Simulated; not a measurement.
## One elementary step

Start structure (GeH$_{7}$OF, closed shell), relaxed at PBE0-D4/def2-TZVP:

```
10
angstrom
Ge -0.7181 -1.3517 -0.2498
H 0.6817 -0.9804 -0.7966
H -0.8461 -2.8750 -0.4163
H -0.7962 -0.9922 1.2353
H -1.7832 -0.6346 -1.0757
H 0.5960 1.9332 0.2818
O -0.3254 1.8073 0.0303
H 1.7474 0.0693 -0.0266
F 2.2838 0.7415 0.3317
H -0.8399 2.2825 0.6857
```

The step: GeH₄ + H₂O + HF → GeH₄O ([OH][GeH3]) + HF + H₂; bonds formed: Ge1–O7, H2–H8, H6–F9; bonds broken: Ge1–H2, H6–O7, H8–F9. Basis: def2-TZVPP and def2-QZVPP; cores frozen in the correlated methods. Filled d shells of the heavier atoms are correlated. The def2 sets are not built for correlating such inner shells, so the correlated values are less sure here. Extrapolation: Hartree–Fock as exp(−7.88 √X), correlation as X^−2.97. Energies below are by CCSD(T) at an estimated basis limit (MP2 extrapolated from triple and quadruple zeta, plus CCSD(T) − MP2 in triple zeta).

Question: What are the electronic barrier and the energy of the step, from the start structure to the end structure? (To be estimated.)

Answer: Computed: Barrier 179.0 kJ/mol; step energy -14.5 kJ/mol (downhill); reverse barrier, their difference, 193.5 kJ/mol. Barrier and step energy count from the start structure, the reverse barrier from the end structure.

The saddle point: One imaginary mode of 969i cm⁻¹.
| pair | start (Å) | saddle (Å) | end (Å) |
| --- | --- | --- | --- |
| Ge1–O7 | 3.20 | 1.99 | 1.80 |
| H2–H8 | 1.68 | 0.98 | 0.75 |
| H6–F9 | 2.07 | 1.32 | 0.95 |
| Ge1–H2 | 1.55 | 1.86 | 3.63 |
| H6–O7 | 0.96 | 1.06 | 1.62 |
| H8–F9 | 0.93 | 1.17 | 2.51 |

Zero-point energy (harmonic, PBE0-D4): ZPE is 171.9 kJ/mol at the start and 167.6 kJ/mol at the saddle, so the barrier goes from 179.0 to 174.7 kJ/mol.

The T1 diagnostic stays at or below 0.013.

Labels in which every atom is bracketed show which atoms are joined, not bond orders.

For scale, one of the runs: CCSD(T)/def2-TZVPP, 208 basis functions, launched by `dft run in.yaml --threads 4 --pin off --events-out ev --progress --plain --max-ram 9574MiB`. Time: 88 s of wall clock on 4 CPU threads of an Arm Neoverse V2; the host was shared. Peak host memory: 3 GiB.
